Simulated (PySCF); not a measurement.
## Continuum solvent and chemical shifts

Molfile (atoms numbered from 1):
```
C8H11P
     RDKit          3D

 20 20  0  0  0  0  0  0  0  0999 V2000
    1.6996   -2.4303   -0.7267 C   0  0  0  0  0  0  0  0  0  0  0  0
    1.9821   -1.2525   -0.7336 C   0  0  0  0  0  0  0  0  0  0  0  0
    2.2795    0.1642   -0.7362 C   0  0  0  0  0  0  0  0  0  0  0  0
    0.8414    1.2184   -0.2670 P   0  0  1  0  0  5  0  0  0  0  0  0
    1.3780    2.7418    0.1156 C   0  0  0  0  0  0  0  0  0  0  0  0
   -0.6731    0.7739   -1.0140 C   0  0  0  0  0  0  0  0  0  0  0  0
   -0.5686    0.2163    0.2077 C   0  0  0  0  0  0  0  0  0  0  0  0
   -1.3905   -0.5749    1.1511 C   0  0  0  0  0  0  0  0  0  0  0  0
   -2.7656   -0.9416    0.6153 C   0  0  0  0  0  0  0  0  0  0  0  0
    1.4639   -3.4782   -0.7296 H   0  0  0  0  0  0  0  0  0  0  0  0
    2.6189    0.5048   -1.7280 H   0  0  0  0  0  0  0  0  0  0  0  0
    3.0843    0.4050   -0.0218 H   0  0  0  0  0  0  0  0  0  0  0  0
    0.6658    3.5519    0.2741 H   0  0  0  0  0  0  0  0  0  0  0  0
    2.3902    2.8383    0.5115 H   0  0  0  0  0  0  0  0  0  0  0  0
   -1.4094    0.8672   -1.8189 H   0  0  0  0  0  0  0  0  0  0  0  0
   -0.8133   -1.4765    1.4196 H   0  0  0  0  0  0  0  0  0  0  0  0
   -1.4697    0.0018    2.0895 H   0  0  0  0  0  0  0  0  0  0  0  0
   -3.3521   -0.0408    0.3774 H   0  0  0  0  0  0  0  0  0  0  0  0
   -3.3350   -1.5306    1.3494 H   0  0  0  0  0  0  0  0  0  0  0  0
   -2.6829   -1.5390   -0.3057 H   0  0  0  0  0  0  0  0  0  0  0  0
  1  2  3  0
  2  3  1  0
  4  3  1  6
  4  5  2  0
  4  6  1  0
  6  7  2  0
  7  8  1  0
  8  9  1  0
  7  4  1  0
  1 10  1  0
  3 11  1  0
  3 12  1  0
  5 13  1  0
  5 14  1  0
  6 15  1  0
  8 16  1  0
  8 17  1  0
  9 18  1  0
  9 19  1  0
  9 20  1  0
M  END
```

GIAO PBE0/pcSseg-1 in PySCF 2.14 on one PBE0-D3(BJ)/def2-SVP conformer, non-relativistic, equivalent nuclei averaged. Solvents enter as an IEF-PCM continuum (cyclohexane with ε = 2.0, benzene with ε = 2.3) around the gas-phase geometry. Shifts are referred to TMS computed in the same medium.

Gas phase, δ in ppm: C7 201.2, C6 132.4, C2 81.2, C1 78.6, C8 25.9, C3 21.4, C9 10.3, C5 -7.1, H15 7.74, H11 3.30, H16 2.81, H17 2.70, H12 2.50, H10 1.81. Dipole moment 2.68 D.

Q: How does each δ change in the continuum?

A: 
```
atoms                                        environment  Δδ, cyclohexane  Δδ, benzene
   C7                    fully substituted alkene carbon             -0.5         -0.5
   C6                                          alkene CH             +0.1         +0.1
   C2                                      alkyne carbon             +0.9         +1.0
   C1                             terminal alkyne carbon             +0.8         +0.9
   C8                                    allylic sp3 CH2             +0.5         +0.6
   C3                    propargylic sp3 CH2 bonded to P             +0.1         +0.1
   C9                                      methyl carbon             +0.2         +0.3
   C5  carbon double-bonded to a heavier main-group atom             -1.9         -2.2
  H15                           hydrogen on an alkene CH            +0.04        +0.04
  H11      hydrogen on a propargylic sp3 CH2 bonded to P            +0.06        +0.07
  H16                     hydrogen on an allylic sp3 CH2            +0.03        +0.03
  H17                     hydrogen on an allylic sp3 CH2            +0.05        +0.06
  H12      hydrogen on a propargylic sp3 CH2 bonded to P            +0.11        +0.12
  H10               hydrogen on a terminal alkyne carbon            +0.17        +0.20
```

Changes are relative to the gas phase. The dipole moment becomes 3.03 D in cyclohexane, 3.08 D in benzene.

Q: Which of the listed nuclei move most (in ppm), and what does the model miss?

A: C5 (carbon double-bonded to a heavier main-group atom, -2.2 ppm) in benzene. A continuum only polarises the solute; specific hydrogen bonds, the anisotropy of aromatic solvents and changes of geometry or conformer are outside it.

Run times: 3 timed runs behind this (PBE0/pcSseg-1 NMR shielding; inputs of 20 atoms) needed 32 to 37 s of wall time each, on one thread of Arm Neoverse V2. The hosts were shared, so the times are rough.
